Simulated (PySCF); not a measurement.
PySCF input (M06-2X/def2-TZVPD):

```python
from pyscf import gto, scf, dft

mol = gto.M(
    atom='''
    C    -1.04111583    0.00436008   -0.00589786
    Cl    0.55265444   -0.00231446    0.00313075
    H    -1.57008623    0.95646317   -0.03558607
    H    -1.57834429   -0.94327789    0.01775039
    ''',
    basis='def2-tzvpd',
    charge=1,
    spin=0,
    verbose=4,
)

mf = dft.RKS(mol, xc='m062x').density_fit(auxbasis='def2-universal-jkfit')
mf.grids.level = 4
mf.conv_tol = 1e-9
mf.max_cycle = 100
mf.max_memory = 1500
mf.kernel()
if not mf.converged:
    mf = mf.newton()
    mf.kernel(mf.make_rdm1())
mf.analyze()
```

End of the output:

```
Extra cycle  E= -499.110837996101  delta_E= -2.42e-11  |g|= 2.73e-06  |ddm|= 1.16e-05
converged SCF energy = -499.110837996101
**** SCF Summaries ****
Total Energy =                        -499.110837996101395
Nuclear Repulsion Energy =              47.695949774044834
One-electron Energy =                 -774.210939801086397
Two-electron Energy =                  227.404152030940168
Two-electron Coulomb Energy =          261.452801529203043
DFT Exchange-Correlation Energy =      -34.048649498262890
HOMO-LUMO gap [eV] =                     8.098036281947815
**** MO energy ****
MO #1   energy= -102.98908334692   occ= 2
MO #2   energy= -10.9675364275316  occ= 2
MO #3   energy= -10.1495010283935  occ= 2
MO #4   energy= -7.87030854421393  occ= 2
MO #5   energy= -7.86870965183747  occ= 2
MO #6   energy= -7.86414218250508  occ= 2
MO #7   energy= -1.31674137776978  occ= 2
MO #8   energy= -1.03896808958425  occ= 2
MO #9   energy= -0.858057527889876 occ= 2
MO #10  energy= -0.825909373733246 occ= 2
MO #11  energy= -0.74015683441036  occ= 2
MO #12  energy= -0.669111822795976 occ= 2
MO #13  energy= -0.371514476009015 occ= 0
MO #14  energy= -0.179162603027958 occ= 0
MO #15  energy= -0.148465180381201 occ= 0
MO #16  energy= -0.124358700744899 occ= 0
MO #17  energy= -0.108420455104036 occ= 0
MO #18  energy= -0.0942522947060168 occ= 0
MO #19  energy= -0.0874183397549011 occ= 0
MO #20  energy= -0.0708474163712177 occ= 0
MO #21  energy= -0.058451265072234 occ= 0
MO #22  energy= -0.05468186686428  occ= 0
MO #23  energy= -0.0109753256974371 occ= 0
MO #24  energy= -0.000904890990289136 occ= 0
MO #25  energy= 0.0229695451248039 occ= 0
MO #26  energy= 0.0493213833679912 occ= 0
MO #27  energy= 0.0541672154152145 occ= 0
MO #28  energy= 0.0553392139420922 occ= 0
MO #29  energy= 0.0717669061068422 occ= 0
MO #30  energy= 0.0736108796489473 occ= 0
MO #31  energy= 0.112629424781864  occ= 0
MO #32  energy= 0.117352988286081  occ= 0
MO #33  energy= 0.137326120291818  occ= 0
MO #34  energy= 0.142929190711634  occ= 0
MO #35  energy= 0.167300017238543  occ= 0
MO #36  energy= 0.190293890326894  occ= 0
MO #37  energy= 0.209863678752251  occ= 0
MO #38  energy= 0.212060374101821  occ= 0
MO #39  energy= 0.225271678289493  occ= 0
MO #40  energy= 0.261104316677535  occ= 0
MO #41  energy= 0.34389201287276   occ= 0
MO #42  energy= 0.350862965920015  occ= 0
MO #43  energy= 0.355508019940767  occ= 0
MO #44  energy= 0.379169277938224  occ= 0
MO #45  energy= 0.382343234668625  occ= 0
MO #46  energy= 0.432914613717383  occ= 0
MO #47  energy= 0.474340028469677  occ= 0
MO #48  energy= 0.493433023626018  occ= 0
MO #49  energy= 0.509113344260408  occ= 0
MO #50  energy= 0.576590525134205  occ= 0
MO #51  energy= 0.587497799988963  occ= 0
MO #52  energy= 0.595249185072098  occ= 0
MO #53  energy= 0.730004119581892  occ= 0
MO #54  energy= 0.758994156127212  occ= 0
MO #55  energy= 0.807396245350237  occ= 0
MO #56  energy= 0.86779296722003   occ= 0
MO #57  energy= 1.05267141785796   occ= 0
MO #58  energy= 1.24917751395855   occ= 0
MO #59  energy= 1.41209473509896   occ= 0
MO #60  energy= 1.49374838604824   occ= 0
MO #61  energy= 1.53517947958714   occ= 0
MO #62  energy= 1.57353621790824   occ= 0
MO #63  energy= 1.609537955228     occ= 0
MO #64  energy= 1.62634604962136   occ= 0
MO #65  energy= 1.63956984611353   occ= 0
MO #66  energy= 1.66308095288704   occ= 0
MO #67  energy= 1.67460008739512   occ= 0
MO #68  energy= 1.68209970206585   occ= 0
MO #69  energy= 1.71053685275961   occ= 0
MO #70  energy= 1.79675704292221   occ= 0
MO #71  energy= 1.80451965151468   occ= 0
MO #72  energy= 1.80790799519478   occ= 0
MO #73  energy= 1.91911720087431   occ= 0
MO #74  energy= 1.97882592403164   occ= 0
MO #75  energy= 2.01352299715428   occ= 0
MO #76  energy= 2.07947002308137   occ= 0
MO #77  energy= 2.15102630877744   occ= 0
MO #78  energy= 2.16932567580049   occ= 0
MO #79  energy= 2.21650155303494   occ= 0
MO #80  energy= 2.32034571786398   occ= 0
MO #81  energy= 2.34772579841018   occ= 0
MO #82  energy= 2.45467801006418   occ= 0
MO #83  energy= 2.57253750978197   occ= 0
MO #84  energy= 2.67802620018795   occ= 0
MO #85  energy= 2.75524446436961   occ= 0
MO #86  energy= 2.82466438157403   occ= 0
MO #87  energy= 2.83782928460656   occ= 0
MO #88  energy= 2.91660147929394   occ= 0
MO #89  energy= 2.9951554034499    occ= 0
MO #90  energy= 3.14208938364049   occ= 0
MO #91  energy= 3.29294382094795   occ= 0
MO #92  energy= 3.36027245626489   occ= 0
MO #93  energy= 3.4926465445044    occ= 0
MO #94  energy= 3.71686966823623   occ= 0
MO #95  energy= 3.87246078693968   occ= 0
MO #96  energy= 4.23020024911792   occ= 0
MO #97  energy= 10.6284593773553   occ= 0
MO #98  energy= 10.7526148584295   occ= 0
MO #99  energy= 11.0591792793628   occ= 0
MO #100 energy= 21.8382680275062   occ= 0
MO #101 energy= 26.1025116314181   occ= 0
 ** Mulliken pop on meta-lowdin orthogonal AOs  **
 ** Mulliken pop  **
pop of  0 C 1s            1.99995
pop of  0 C 2s            1.14632
pop of  0 C 3s            0.00633
pop of  0 C 4s            0.00100
pop of  0 C 5s            0.00014
pop of  0 C 6s            0.00035
pop of  0 C 2px           0.99077
pop of  0 C 2py           1.25736
pop of  0 C 2pz           0.47785
pop of  0 C 3px           0.00837
pop of  0 C 3py           0.00572
pop of  0 C 3pz           0.00092
pop of  0 C 4px           0.00038
pop of  0 C 4py           0.00227
pop of  0 C 4pz           0.00101
pop of  0 C 3dxy          0.00227
pop of  0 C 3dyz          0.00001
pop of  0 C 3dz^2         0.00340
pop of  0 C 3dxz          0.00470
pop of  0 C 3dx2-y2       0.00605
pop of  0 C 4dxy          0.00099
pop of  0 C 4dyz          0.00000
pop of  0 C 4dz^2         0.00012
pop of  0 C 4dxz          0.00005
pop of  0 C 4dx2-y2       0.00009
pop of  0 C 5dxy          0.00114
pop of  0 C 5dyz          0.00000
pop of  0 C 5dz^2         0.00021
pop of  0 C 5dxz          0.00190
pop of  0 C 5dx2-y2       0.00018
pop of  0 C 4f-3          0.00042
pop of  0 C 4f-2          0.00000
pop of  0 C 4f-1          0.00078
pop of  0 C 4f+0          0.00038
pop of  0 C 4f+1          0.00067
pop of  0 C 4f+2          0.00034
pop of  0 C 4f+3          0.00228
pop of  1 Cl 1s           1.99999
pop of  1 Cl 2s           1.99974
pop of  1 Cl 3s           1.81131
pop of  1 Cl 4s           0.00373
pop of  1 Cl 5s           0.00083
pop of  1 Cl 6s           0.00058
pop of  1 Cl 2px          1.99997
pop of  1 Cl 2py          1.99998
pop of  1 Cl 2pz          1.99997
pop of  1 Cl 3px          1.19815
pop of  1 Cl 3py          1.95440
pop of  1 Cl 3pz          1.49486
pop of  1 Cl 4px          0.01218
pop of  1 Cl 4py          0.00800
pop of  1 Cl 4pz          0.00602
pop of  1 Cl 5px          0.00131
pop of  1 Cl 5py          0.00011
pop of  1 Cl 5pz          0.00019
pop of  1 Cl 6px          0.00041
pop of  1 Cl 6py          0.00006
pop of  1 Cl 6pz          0.00003
pop of  1 Cl 7px          0.00021
pop of  1 Cl 7py          0.00002
pop of  1 Cl 7pz          0.00002
pop of  1 Cl 3dxy         0.00309
pop of  1 Cl 3dyz         0.00000
pop of  1 Cl 3dz^2        0.00380
pop of  1 Cl 3dxz         0.01110
pop of  1 Cl 3dx2-y2      0.01173
pop of  1 Cl 4dxy         0.00159
pop of  1 Cl 4dyz         0.00000
pop of  1 Cl 4dz^2        0.00002
pop of  1 Cl 4dxz         0.00006
pop of  1 Cl 4dx2-y2      0.00004
pop of  1 Cl 5dxy         0.00028
pop of  1 Cl 5dyz         0.00000
pop of  1 Cl 5dz^2        0.00029
pop of  1 Cl 5dxz         0.00000
pop of  1 Cl 5dx2-y2      0.00057
pop of  1 Cl 4f-3         0.00034
pop of  1 Cl 4f-2         0.00000
pop of  1 Cl 4f-1         0.00000
pop of  1 Cl 4f+0         0.00010
pop of  1 Cl 4f+1         0.00027
pop of  1 Cl 4f+2         0.00039
pop of  1 Cl 4f+3         0.00071
pop of  2 H 1s            0.75369
pop of  2 H 2s            0.00924
pop of  2 H 3s            0.00492
pop of  2 H 2px           0.00191
pop of  2 H 2py           0.00158
pop of  2 H 2pz           0.00016
pop of  2 H 3px           0.00149
pop of  2 H 3py           0.00103
pop of  2 H 3pz           0.00040
pop of  3 H 1s            0.75369
pop of  3 H 2s            0.00924
pop of  3 H 3s            0.00492
pop of  3 H 2px           0.00191
pop of  3 H 2py           0.00158
pop of  3 H 2pz           0.00016
pop of  3 H 3px           0.00148
pop of  3 H 3py           0.00104
pop of  3 H 3pz           0.00040
 ** Mulliken atomic charges  **
charge of    0C =      0.07526
charge of    1Cl =      0.47358
charge of    2H =      0.22558
charge of    3H =      0.22558

WARN: System has nonzero charge 1; the dipole moment is origin-dependent.
Location of origin: [0. 0. 0.]

Dipole moment(X, Y, Z, Debye): -2.82701,  0.01185, -0.01602
```
